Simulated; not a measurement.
Valence configurations of Pu II (all share [Rn]). Calculated with a radial shooting solver on a logarithmic mesh with Libxc functionals: scalar-relativistic Kohn-Sham, r2SCAN, spin-polarised, spherical densities, finite nucleus; open shells are filled with parallel spins first (spin-orbit coupling, left out, can overturn this in heavy ions); meta-GGA in the generalised Kohn-Sham scheme; Fermi nuclear charge, rms radius 5.8948 fm. Energies are relative to 5f6 7s1; eigenvalues in eV for spin up.

[
 {"valence": "5f6 7s1", "E (eV)": "0.000", "moment (Bohr magnetons)": "7", "e(5f)": "-9.213", "e(6d)": "-", "e(7p)": "-", "e(7s)": "-9.418"},
 {"valence": "5f6 6d0.5 7s0.5", "E (eV)": "1.073", "moment (Bohr magnetons)": "7", "e(5f)": "-8.651", "e(6d)": "-6.808", "e(7p)": "-", "e(7s)": "-8.867"},
 {"valence": "5f5.5 7s1.5", "E (eV)": "1.281", "moment (Bohr magnetons)": "6", "e(5f)": "-11.629", "e(6d)": "-", "e(7p)": "-", "e(7s)": "-9.984"},
 {"valence": "5f6 7s0.5 7p0.5", "E (eV)": "2.033", "moment (Bohr magnetons)": "7", "e(5f)": "-9.949", "e(6d)": "-", "e(7p)": "-5.719", "e(7s)": "-9.644"},
 {"valence": "5f6 6d1", "E (eV)": "2.085", "moment (Bohr magnetons)": "7", "e(5f)": "-8.067", "e(6d)": "-6.398", "e(7p)": "-", "e(7s)": "-"},
 {"valence": "5f6 6d0.5 7p0.5", "E (eV)": "2.991", "moment (Bohr magnetons)": "7", "e(5f)": "-9.372", "e(6d)": "-7.283", "e(7p)": "-5.399", "e(7s)": "-"},
 {"valence": "5f6 7p1", "E (eV)": "3.959", "moment (Bohr magnetons)": "7", "e(5f)": "-10.637", "e(6d)": "-", "e(7p)": "-6.099", "e(7s)": "-"},
 {"valence": "5f5 7s1 7p1", "E (eV)": "6.132", "moment (Bohr magnetons)": "7", "e(5f)": "-15.338", "e(6d)": "-", "e(7p)": "-7.018", "e(7s)": "-11.735"},
 {"valence": "5f4 6d2 7s1", "E (eV)": "8.253", "moment (Bohr magnetons)": "7", "e(5f)": "-16.005", "e(6d)": "-9.800", "e(7p)": "-", "e(7s)": "-11.036"},
 {"valence": "5f3.5 6d2.5 7s1", "E (eV)": "11.666", "moment (Bohr magnetons)": "7", "e(5f)": "-17.758", "e(6d)": "-10.426", "e(7p)": "-", "e(7s)": "-11.358"}
]

NIST lists [Rn] 5f6 7s1 as the ground configuration; this level of theory agrees among the configurations tried. The energies are those of spherical high-spin densities, not of single terms.

Timing: 10 timed runs behind this needed 0.31 to 0.36 s of wall time each (median 0.34 s), on one thread (processor not recorded).
